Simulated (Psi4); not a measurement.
Here is a job for Psi4.
```
memory 2 GB

molecule mol {
1 1
  Si    0.000000   -0.000000   -0.000000
  H    -0.002251    1.464875   -0.010359
  H     1.269051   -0.730793   -0.037721
  H    -1.266800   -0.734083    0.048080
}

set basis def2-sv(p)
set reference rhf

energy('lccd')
print_variables()
```

Task: What does this run give for the MP2 correlation energy, nuclear repulsion energy, number of basis functions, total energy?

Result: 
```
Property                         Result
-------------------------  ------------
MP2 correlation energy       -0.0708 Eh
nuclear repulsion energy     15.7975 Eh
number of basis functions            24
total energy               -290.3400 Eh
```
